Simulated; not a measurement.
Reactions of B2H4OSi, SMILES `B[SiH]1BO1`.

Isolated molecules relaxed with PBE0-D4/def2-TZVP; ΔE leaves out vibrations. CCSD(T)/CBS is the MP2 limit (def2-TZVPP, def2-QZVPP) plus CCSD(T) − MP2 in def2-TZVPP, frozen cores. This one scheme is used for every species. DFT in def2-TZVPP. For Se outer-core shells are correlated without core-valence functions, which leaves a few kJ/mol of doubt a bond. Scalar relativity is left out up to krypton. Each species was taken in one conformer, which may not be the lowest. Close contacts that the SMILES don't draw, and that count in the energies: N···B 1.89 Å in `B1C=NC1`; N···B 1.93 Å in `BB1C=NC1`.

```csv
reaction,ωB97X-V (eV),PBE0-D4 (eV),MP2/CBS(def2) (eV),CCSD/CBS(def2) (eV),CCSD(T)/CBS(def2) (eV)
`B[SiH]1BO1` + `C[SiH2][NH][AlH2]` → `BC[SiH2][NH][AlH2]` + `B1O[SiH2]1`,-0.26,-0.17,-0.32,-0.26,-0.24
`B[SiH]1BO1` + `C[SeH]` → `B[Se]C` + `B1O[SiH2]1`,-1.06,-1.01,-1.21,-1.09,-1.10
`B[SiH]1BO1` + `B1C=NC1` → `BB1C=NC1` + `B1O[SiH2]1`,-0.01,0.07,0.00,0.00,0.03
`B[SiH]1BO1` + NH₃ → `N[SiH]1BO1` + BH₃,-0.73,-0.53,-0.80,-0.74,-0.68
`B[SiH]1BO1` + `CCNC` → `BN(C)CC` + `B1O[SiH2]1`,-1.65,-1.56,-1.76,-1.66,-1.67
`B[SiH]1BO1` + `N=C([SiH3])S` → `BSC(=N)[SiH3]` + `B1O[SiH2]1`,-1.06,-0.99,-1.16,-1.06,-1.06
`B[SiH]1BO1` + CH₃OH → `OC[SiH]1BO1` + BH₃,0.12,0.25,0.08,0.14,0.16
`B[SiH]1BO1` + H₂O → `BO` + `B1O[SiH2]1`,-1.57,-1.42,-1.56,-1.52,-1.49
```

Largest T1 diagnostic: 0.021, for `B[SiH]1BO1`.

Wall times of runs on species here (3 to 15 atoms): PBE0-D4/def2-TZVPP single point (19 runs), 0.2 to 10 s each; PBE0-D4/def2-TZVP vibrational analysis (15 runs), 0.8 s to 17 min each. They ran on 2 to 4 threads of various AMD EPYC, Arm Neoverse and Intel Xeon processors (where recorded). Some hosts were shared with other jobs. The program was a development build.
